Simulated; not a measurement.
All-electron atom: the nobelium ion No60+ in [Kr] 4d6.

Method: Dirac Kohn-Sham, relativistic LDA (MacDonald-Vosko exchange, VWN5 correlation), spin-unpolarised, spherical densities, finite nucleus; open shells fill j = l - 1/2 first; Fermi nuclear charge, rms radius 5.9 fm (estimated from 0.836 A^(1/3) + 0.57 fm); computed with a radial shooting solver on a logarithmic mesh with Libxc functionals.

Energy parts (eV):
total: -919436.43
kinetic: 1216250.74
electron-nucleus: -2297981.66
Hartree: 171049.95
exchange-correlation: -8755.46

Orbitals (lengths in bohr, moments of r in powers of bohr; r(90%) holds 90 % of the orbital's charge):
| orbital | occ. | eigenvalue (eV) | r(90%) |
|---|---|---|---|
| 1s1/2 | 2 | -151622.0 | 0.0219 |
| 2s1/2 | 2 | -32256.25 | 0.0768 |
| 2p1/2 | 2 | -31379.64 | 0.0658 |
| 2p3/2 | 4 | -25004.52 | 0.0812 |
| 3s1/2 | 2 | -10833.53 | 0.185 |
| 3p1/2 | 2 | -10433.78 | 0.177 |
| 3p3/2 | 4 | -8886.895 | 0.203 |
| 3d3/2 | 4 | -8278.110 | 0.180 |
| 3d5/2 | 6 | -7981.169 | 0.187 |
| 4s1/2 | 2 | -4987.116 | 0.360 |
| 4p1/2 | 2 | -4804.882 | 0.357 |
| 4p3/2 | 4 | -4291.793 | 0.397 |
| 4d3/2 | 4 | -4018.153 | 0.386 |
| 4d5/2 | 2 | -3918.874 | 0.396 |

The highest occupied level is 4d5/2 at -3918.9 eV. The density falls to 0.001 e/bohr^3 at r = 0.76 bohr.

Timing: the run behind this needed 0.09 s (wall time) on one thread (processor not recorded).
